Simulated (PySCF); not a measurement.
Ligand exchange on a metal centre used in film growth or etching (Mo F-CH3). Gas-phase values, no solvent. One relaxed conformer stands for each flexible species; it need not be the lowest.

The dipole moment from two functionals at the same geometries (BP86-D3(BJ)/def2-SVP), both in PySCF: PBE-D3(BJ)/def2-TZVP and TPSSh-D3(BJ)/def2-TZVP. 

```json
[
 {"species": "0 of 6 F replaced by CH3 ([Mo(F)6])", "PBE-D3(BJ)/def2-TZVP (D)": "0.00", "TPSSh-D3(BJ)/def2-TZVP (D)": "0.00"},
 {"species": "1 of 6 F replaced by CH3", "PBE-D3(BJ)/def2-TZVP (D)": "2.12", "TPSSh-D3(BJ)/def2-TZVP (D)": "2.39"},
 {"species": "3 of 6 F replaced by CH3 ([Mo(F)3(CH3)3])", "PBE-D3(BJ)/def2-TZVP (D)": "2.80", "TPSSh-D3(BJ)/def2-TZVP (D)": "3.15"},
 {"species": "5 of 6 F replaced by CH3 ([Mo(F)(CH3)5])", "PBE-D3(BJ)/def2-TZVP (D)": "1.28", "TPSSh-D3(BJ)/def2-TZVP (D)": "1.32"},
 {"species": "6 of 6 F replaced by CH3 ([Mo(CH3)6])", "PBE-D3(BJ)/def2-TZVP (D)": "1.49", "TPSSh-D3(BJ)/def2-TZVP (D)": "1.39"}
]
```

Over these rows, drawn at random from the members with no instability flagged (it was tested for open shells, ions and some series alone), PBE minus TPSSh-D3(BJ): mean -0.11 D, from -0.35 D to +0.09 D.
